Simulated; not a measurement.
Species: Cl2+. Configuration: [He] 2s2 2p5.5 3s2 3p3.5 (fractional occupations, a model configuration).

Calculated with a radial shooting solver on a logarithmic mesh with Libxc functionals: non-relativistic Kohn-Sham, PBE, spin-polarised, spherical densities, point nucleus; open shells are filled with parallel spins first.

Energy parts (hartree):
total: -455.04935
kinetic: 454.55584
electron-nucleus: -1064.72422
Hartree: 181.87006
exchange-correlation: -26.75103

Orbitals (lengths in bohr, moments of r in powers of bohr; <r^-3> diverges for s and p1/2):
orbital  occ.  eigenvalue (hartree)  <r^-3>
1s up       1             -102.4996       -
1s down     1             -102.4415       -
2s up       1             -10.71145       -
2s down     1             -10.62379       -
2p up       3              -8.57972   104.3
2p down   2.5              -8.47469   103.8
3s up       1              -1.76389       -
3s down     1              -1.63672       -
3p up       3              -1.27141   10.70
3p down   0.5              -1.15098   10.42
3d up       0              -0.57893  0.6457
3d down     0              -0.48849  0.5663
4s up       0              -0.47919       -

The highest occupied level is 3p down at -31.320 eV. Virial ratio -V/T = 2.00109. Spin moment in Bohr magnetons: 3. The electron density at the nucleus is 3236 e/bohr^3. The density falls to 0.001 e/bohr^3 at r = 3.25 bohr. The spin density at the nucleus is -0.222 e/bohr^3 (1s -1.084, 2s 0.720, 3s 0.142), a Fermi contact field of -11.7 T. Summed over all electrons, <r^2> = 15.83 bohr^2, which gives a Langevin (diamagnetic) susceptibility term of -12.5 x 10^-6 cm^3/mol.

The calculation behind this took 0.12 s (wall time) on one thread (processor not recorded).
